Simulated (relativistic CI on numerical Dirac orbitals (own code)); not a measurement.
Radial parameters of Fl⁸²⁺

Method of calculation: Dirac-Coulomb-Breit CI, orbitals from a KLI potential per configuration, a model potential for QED, unscaled Slater integrals (own radial code, finite nucleus).

Slater integrals F^k, G^k are unscaled and averaged over j, outside the closed core [Ar] 3d10; ζ comes from projecting the Hamiltonian with its Breit term on Σ l·s of the shell.

- 4s²4p²: F^2(4p,4p) = 446350, ζ(4p) = 5.7441e+06 cm⁻¹; <r>(4p) = 0.2191, <r^2>(4p) = 0.05498 (bohr units).
- 4s²4p4d: ζ(4p) = 5.7485e+06, F^2(4p,4d) = 442600, G^1(4p,4d) = 535010, G^3(4p,4d) = 343450, ζ(4d) = 600780 cm⁻¹; <r>(4p) = 0.2191, <r^2>(4p) = 0.05499, <r>(4d) = 0.2208, <r^2>(4d) = 0.056 (bohr units).
- 4s4p³: F^2(4p,4p) = 446380, G^1(4s,4p) = 572380, ζ(4p) = 5.7407e+06 cm⁻¹; <r>(4s) = 0.2038, <r^2>(4s) = 0.04709, <r>(4p) = 0.219, <r^2>(4p) = 0.05497 (bohr units).

Averages of the first 10 configurations, taken without configuration mixing, which lowers the lowest level and can move excited configurations by several eV; other configurations of the list can lie among them:

| Configuration | Parity | States | Average energy above the lowest level (eV) |
| --- | --- | --- | --- |
| 4s²4p² | even | 15 | 1420.4 |
| 4s²4p4d | odd | 60 | 2201.6 |
| 4s4p³ | odd | 40 | 2351.4 |
| 4s²4d² | even | 45 | 2988.9 |
| 4s²4p4f | even | 84 | 2633.8 |
| 4p⁴ | even | 15 | 3302.6 |
| 4s4p²4d | even | 300 | 3124.1 |
| 4s²4f² | even | 91 | 3850.0 |
| 4s4p²4f | odd | 420 | 3556.3 |
| 4s²4d4f | odd | 140 | 3416.7 |

The calculation behind this took 0.66 s of wall time on one thread (processor not recorded).
